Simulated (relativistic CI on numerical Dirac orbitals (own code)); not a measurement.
Energy levels of Lv LXI

Computed by Dirac-Coulomb-Breit CI, separate exchange-only KLI orbitals for each configuration, a model potential for QED, unscaled Slater integrals (own radial code, finite nucleus).

CI space (outside the closed core [Ar] 3d10): 4s²4p⁶4d¹⁰4f¹⁰, 4s²4p⁶4d⁹4f¹¹, 4s²4p⁶4d⁸4f¹², 4s²4p⁶4d¹⁰4f⁹5s, 4s²4p⁶4d¹⁰4f⁸5s², 4s²4p⁵4d¹⁰4f¹¹, 4s²4p⁶4d¹⁰4f⁹5p, 4s²4p⁶4d¹⁰4f⁸5s5p, 4s²4p⁶4d⁹4f¹⁰5s, 4s²4p⁴4d¹⁰4f¹², 4s4p⁶4d¹⁰4f¹¹, 4s²4p⁵4d⁹4f¹², 4p⁶4d¹⁰4f¹², 4s4p⁶4d⁹4f¹², 4p⁶4d¹⁰4f¹¹5s, 4p⁶4d¹⁰4f¹¹5p, 4p⁶4d¹⁰4f¹⁰5s². Levels of other configurations are missing.

The lowest level is 4s²4p⁶4d¹⁰4f¹⁰ ⁵I8, with 46 % of that term; Hund's rules for 4s²4p⁶4d¹⁰4f¹⁰ give ⁵I with J = 8, in agreement.

```
No.   Configuration  Term   J  E (cm⁻¹)   %  Next component (%)  Lifetime (s)
  1  4s²4p⁶4d¹⁰4f¹⁰    ⁵I   8         0  46               41 ³K              
  2  4s²4p⁶4d¹⁰4f¹⁰    ³G   5     71168  47               16 ³H              
  3  4s²4p⁶4d¹⁰4f¹⁰    ³D   2     80822  29               23 ¹D              
  4  4s²4p⁶4d¹⁰4f¹⁰    ³H   6    125941  48               24 ⁵G      2.92e-02
  5  4s²4p⁶4d¹⁰4f¹⁰    ³F   4    142482  49               15 ³G      6.51e-01
  6  4s²4p⁶4d¹⁰4f¹⁰    ³F   4    149543  38               25 ¹G      9.53e-02
  7  4s²4p⁶4d¹⁰4f¹⁰    ¹D   2    211820  28               24 ³P      9.51e-03
  8  4s²4p⁶4d¹⁰4f¹⁰    ³P   0    324793  56               28 ¹S      1.35e-01
  9  4s²4p⁶4d¹⁰4f¹⁰    ⁵I   7    371978  69               26 ³K      5.82e-07
 10  4s²4p⁶4d¹⁰4f¹⁰    ⁵I   8    406471  41               24 ¹L      9.82e-07
 11  4s²4p⁶4d¹⁰4f¹⁰    ⁵F   5    440231  37               24 ³H      8.69e-07
 12  4s²4p⁶4d¹⁰4f¹⁰    ³G   4    441729  39               25 ⁵F      6.75e-07
 13  4s²4p⁶4d¹⁰4f¹⁰    ³H   6    448990  37               36 ⁵G      1.88e-06
 14  4s²4p⁶4d¹⁰4f¹⁰    ³L   9    452036  78               22 ³M      7.43e-06
 15  4s²4p⁶4d¹⁰4f¹⁰    ⁵F   3    455673  37               33 ³D      1.12e-06
 16  4s²4p⁶4d¹⁰4f¹⁰    ³D   1    455708  54               23 ⁵F      8.50e-07
 17  4s²4p⁶4d¹⁰4f¹⁰    ⁵S   2    458139  35               29 ³F      1.01e-06
 18  4s²4p⁶4d¹⁰4f¹⁰    ³I   7    481972  52               18 ¹K      6.37e-06
 19  4s²4p⁶4d¹⁰4f¹⁰    ⁵G   5    484098  47               21 ⁵F      8.75e-07
 20  4s²4p⁶4d¹⁰4f¹⁰    ³M  10    487421  79               21 ¹N      5.10e-03
 21  4s²4p⁶4d¹⁰4f¹⁰    ⁵D   4    497372  29               25 ¹G      1.53e-06
 22  4s²4p⁶4d¹⁰4f¹⁰    ³F   3    498708  45               26 ⁵G      7.85e-07
 23  4s²4p⁶4d¹⁰4f¹⁰    ¹I   6    515590  34               31 ³H      5.51e-06
 24  4s²4p⁶4d¹⁰4f¹⁰    ³G   5    522063  33               26 ³H      2.47e-06
 25  4s²4p⁶4d¹⁰4f¹⁰    ³H   6    534221  26               22 ³I      1.80e-06
 26  4s²4p⁶4d¹⁰4f¹⁰    ³H   4    534854  34               29 ¹G      2.17e-06
 27  4s²4p⁶4d¹⁰4f¹⁰    ⁵D   3    535818  41               36 ³F      9.56e-07
 28  4s²4p⁶4d¹⁰4f¹⁰    ¹D   2    536219  37               20 ³F      7.29e-06
 29  4s²4p⁶4d¹⁰4f¹⁰    ³K   8    550707  43               40 ¹L      1.48e-04
 30  4s²4p⁶4d¹⁰4f¹⁰    ³I   7    573774  36               33 ³K      8.39e-06
 31  4s²4p⁶4d¹⁰4f¹⁰    ¹G   4    588698  31               29 ³H      1.79e-06
 32  4s²4p⁶4d¹⁰4f¹⁰    ³F   2    589551  53               18 ³P      1.65e-06
 33  4s²4p⁶4d¹⁰4f¹⁰    ⁵D   1    589873  44               41 ³P      8.43e-07
 34  4s²4p⁶4d¹⁰4f¹⁰    ³G   3    596511  36               28 ¹F      8.41e-06
 35  4s²4p⁶4d¹⁰4f¹⁰    ³H   5    609261  43               31 ³G      2.13e-06
 36  4s²4p⁶4d¹⁰4f¹⁰    ³G   4    687068  45               21 ³F      5.85e-06
 37  4s²4p⁶4d¹⁰4f¹⁰    ¹I   6    696253  41               36 ³I      3.11e-05
 38  4s²4p⁶4d¹⁰4f¹⁰    ³F   3    704426  53               20 ³G      1.92e-06
 39  4s²4p⁶4d¹⁰4f¹⁰    ³P   0    713645  89               10 ¹S      1.81e-05
 40  4s²4p⁶4d¹⁰4f¹⁰    ³D   2    728892  41               24 ³F      7.86e-06
 41  4s²4p⁶4d¹⁰4f¹⁰    ³P   1    736546  57               34 ³D      2.10e-06
 42  4s²4p⁶4d¹⁰4f¹⁰    ³H   5    738044  50               43 ¹H      5.43e-06
 43  4s²4p⁶4d¹⁰4f¹⁰    ⁵I   6    771232  66               21 ³H      3.27e-07
 44  4s²4p⁶4d¹⁰4f¹⁰    ⁵I   5    814181  35               25 ³G      4.56e-07
 45  4s²4p⁶4d¹⁰4f¹⁰    ³K   7    819051  27               24 ³I      5.24e-07
```

Energies count from the lowest computed level; lifetimes are radiative, by E1, M1, E2, M2 decay to levels of this space only; some are left blank where a channel outside the calculation adds to the decay or the decay crosses a small, uncertain gap.

The mean weight of the leading LS term, summed over parents, in these 45 levels is 45 %, and that of the leading jj configuration (from the same eigenvectors) 97 %, so jj coupling describes them better and the LS labels are nominal.

At this charge energies of transitions that change n are usually good to better than 1 %, and those within a shell (Δn = 0) to a few per cent.

LS names give the leading component of a level, which can be under half, so a name can repeat, a term be missing and a line seem to break the LS rules.

Run time: the run behind this took 55 s (wall time) on one thread (processor not recorded).
